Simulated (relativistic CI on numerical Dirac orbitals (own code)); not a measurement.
**Sensitivity of the levels of Cf XLII to α and to the nuclear radius**

These numbers are calculated, not measured: Dirac-Coulomb-Breit CI, orbitals from a KLI potential per configuration, derivatives by finite differences, unscaled Slater integrals, QED left out (own radial code, finite nucleus).

Configurations in the expansion (outside the closed core [Ar] 3d10): 4s2.4p6.4d10.4f11, 4s2.4p6.4d9.4f12, 4s2.4p6.4d10.4f10.5s, 4s2.4p6.4d8.4f13, 4s2.4p6.4d10.4f9.5s2, 4s2.4p5.4d10.4f12, 4s.4p6.4d10.4f12, 4s2.4p4.4d10.4f13. Levels of other configurations are missing.

With x = (α/α₀)² − 1 an excitation energy changes as ω = ω₀ + qx; K = 2q/ω₀ is the relative enhancement. Terms are leading LS components, so labels can repeat. The field-shift factor is F = δν/δ⟨r²⟩ for the transition from the lowest level.

Lowest level 4s2.4p6.4d10.4f11 4I°_15/2.

| Level | ω₀ (cm⁻¹) | q (cm⁻¹) | F (GHz/fm²) |
| --- | --- | --- | --- |
| 4s2.4p6.4d10.4f11 2G°_9/2 | 38810 | -2671 | 0.838 |
| 4s2.4p6.4d10.4f11 2H°_11/2 | 53838 | 2160 | 1.99 |
| 4s2.4p6.4d10.4f11 2P°_3/2 | 62756 | -1036 | 1.85 |
| 4s2.4p6.4d10.4f11 2D°_5/2 | 109639 | 7269 | 4.41 |
| 4s2.4p6.4d10.4f11 4I°_13/2 | 130536 | 130400 | 20.6 |
| 4s2.4p6.4d10.4f11 2F°_7/2 | 134265 | 13280 | 6.14 |
| 4s2.4p6.4d10.4f11 2H°_9/2 | 166508 | 131600 | 21.8 |
| 4s2.4p6.4d10.4f11 4G°_11/2 | 177055 | 130200 | 22.1 |
| 4s2.4p6.4d10.4f11 4F°_7/2 | 180575 | 129500 | 22 |
| 4s2.4p6.4d10.4f11 4S°_3/2 | 186024 | 132000 | 22.5 |
| 4s2.4p6.4d10.4f11 2K°_15/2 | 189596 | 122000 | 21.6 |
| 4s2.4p6.4d10.4f11 4G°_9/2 | 203928 | 133000 | 23.2 |
| 4s2.4p6.4d10.4f11 2D°_5/2 | 211755 | 125500 | 22.5 |
| 4s2.4p6.4d10.4f11 2P°_1/2 | 221245 | 131600 | 23.6 |
| 4s2.4p6.4d10.4f11 2I°_13/2 | 228584 | 128700 | 23.7 |
| 4s2.4p6.4d10.4f11 2I°_11/2 | 236880 | 124600 | 23.4 |
| 4s2.4p6.4d10.4f11 4D°_3/2 | 241696 | 134700 | 24.7 |
| 4s2.4p6.4d10.4f11 2L°_17/2 | 244735 | 122200 | 23.5 |
| 4s2.4p6.4d10.4f11 4D°_7/2 | 245362 | 136600 | 25 |
| 4s2.4p6.4d10.4f11 4G°_5/2 | 245881 | 136600 | 25.1 |
| 4s2.4p6.4d10.4f11 2H°_9/2 | 281739 | 144600 | 27.3 |
| 4s2.4p6.4d10.4f11 4I°_11/2 | 283241 | 255100 | 41.2 |
| 4s2.4p6.4d10.4f11 4I°_9/2 | 306900 | 252700 | 41.6 |

At this charge energies of transitions that change n are usually good to better than 1 %, and those within a shell (Δn = 0) to a few per cent.

Question: Which transition from the lowest level has the largest |K|?

Answer: 4s2.4p6.4d10.4f11 4I°_13/2 at 130536 cm⁻¹, K = 2.
